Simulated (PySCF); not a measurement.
Isomers of [C8H10P]-.

All values: PBE0/pcSseg-1 (PySCF) at GFN2-xTB geometries, gas phase, one conformer each.

**Question.** Rank by LUMO energy, lowest first.
A. `[CH2:1]=[CH:2][c:3]1[c:4]([CH3:5])[cH:6][p-:7][c:8]1[CH3:9]` (charge -1) with C1–C2–C3–C4 5°
B. `[CH3:1][P-:2][CH2:3][c:4]1[cH:5][cH:6][cH:7][cH:8][cH:9]1` (charge -1) with C1–P2–C3–C4 180°, P2–C3–C4–C5 89°
C. `[CH3:1][P-:2][c:3]1[cH:4][cH:5][cH:6][cH:7][c:8]1[CH3:9]` (charge -1) with C1–P2–C3–C4 0°

**Answer.** B (3.64 eV), A (4.01 eV), C (4.43 eV).

**Question.** Rank by HOMO energy, lowest first.
A. `[CH3:1][P-:2][CH2:3][c:4]1[cH:5][cH:6][cH:7][cH:8][cH:9]1` (charge -1) with C1–P2–C3–C4 180°, P2–C3–C4–C5 89°
B. `[CH2:1]=[CH:2][c:3]1[c:4]([CH3:5])[cH:6][p-:7][c:8]1[CH3:9]` (charge -1) with C1–C2–C3–C4 5°
C. `[CH3:1][P-:2][c:3]1[cH:4][cH:5][cH:6][cH:7][c:8]1[CH3:9]` (charge -1) with C1–P2–C3–C4 0°

**Answer.** B (-0.53 eV), C (0.43 eV), A (1.10 eV).

**Question.** Rank by the lowest IAO charge on any atom, highest value first.
A. `[CH2:1]=[CH:2][c:3]1[cH:4][p-:5][c:6]([CH2:7][CH3:8])[cH:9]1` (charge -1) with C1–C2–C3–C4 180°, P5–C6–C7–C8 96°
B. `[CH2:1]=[CH:2][c:3]1[p-:4][c:5]([CH3:6])[cH:7][c:8]1[CH3:9]` (charge -1) with C1–C2–C3–P4 0°
C. `[CH3:1][P-:2][c:3]1[cH:4][cH:5][cH:6][cH:7][c:8]1[CH3:9]` (charge -1) with C1–P2–C3–C4 0°
D. `[CH2:1]=[CH:2][c:3]1[cH:4][p-:5][cH:6][c:7]1[CH2:8][CH3:9]` (charge -1) with C1–C2–C3–C4 -5°, C6–C7–C8–C9 99°

**Answer.** B (-0.416 e), A (-0.442 e), D (-0.459 e), C (-0.596 e).

All values together:

```
           SMILES  HOMO (eV)  LUMO (eV)  lowest IAO charge (e)  highest IAO charge (e)  lowest Hirshfeld charge (e)  highest Hirshfeld charge (e)
C=Cc1cc(CC)c[p-]1      -0.51       3.95             -0.451 (C)              +0.135 (H)                   -0.189 (C)                    +0.028 (H)
  C=Cc1c[p-]cc1CC      -0.58       3.91             -0.459 (C)              +0.135 (H)                 -0.196 (P/C)                    +0.028 (H)
C=Cc1[p-]c(C)cc1C      -0.53       3.91             -0.416 (C)              +0.131 (H)                   -0.188 (C)                    +0.023 (H)
C=Cc1c(C)c[p-]c1C      -0.53       4.01             -0.450 (C)              +0.129 (H)                   -0.204 (P)                    +0.025 (H)
   C[P-]c1ccccc1C       0.43       4.43             -0.596 (C)              +0.142 (H)                   -0.262 (P)                    +0.019 (H)
   C[P-]Cc1ccccc1       1.10       3.64             -0.590 (C)              +0.140 (H)                   -0.393 (P)                    +0.032 (H)
C=Cc1c[p-]c(CC)c1      -0.55       4.05             -0.442 (C)              +0.137 (H)                   -0.199 (P)                    +0.026 (H)
```

Conformers: `[CH2:1]=[CH:2][c:3]1[cH:4][c:5]([CH2:6][CH3:7])[cH:8][p-:9]1` (charge -1) with C1–C2–C3–C4 180°, C4–C5–C6–C7 89°; `[CH2:1]=[CH:2][c:3]1[cH:4][p-:5][cH:6][c:7]1[CH2:8][CH3:9]` (charge -1) with C1–C2–C3–C4 -5°, C6–C7–C8–C9 99°; `[CH2:1]=[CH:2][c:3]1[p-:4][c:5]([CH3:6])[cH:7][c:8]1[CH3:9]` (charge -1) with C1–C2–C3–P4 0°; `[CH2:1]=[CH:2][c:3]1[c:4]([CH3:5])[cH:6][p-:7][c:8]1[CH3:9]` (charge -1) with C1–C2–C3–C4 5°; `[CH3:1][P-:2][c:3]1[cH:4][cH:5][cH:6][cH:7][c:8]1[CH3:9]` (charge -1) with C1–P2–C3–C4 0°; `[CH3:1][P-:2][CH2:3][c:4]1[cH:5][cH:6][cH:7][cH:8][cH:9]1` (charge -1) with C1–P2–C3–C4 180°, P2–C3–C4–C5 89°; `[CH2:1]=[CH:2][c:3]1[cH:4][p-:5][c:6]([CH2:7][CH3:8])[cH:9]1` (charge -1) with C1–C2–C3–C4 180°, P5–C6–C7–C8 96°.

Cost: 7 timed runs behind this (PBE0/pcSseg-1 NMR shielding; inputs of 19 atoms) took 42 s to 2.4 min of wall time each (median 55 s), on one thread of various Arm Neoverse and Intel Xeon processors (where recorded). Some hosts were shared with other jobs, which can slow a run.
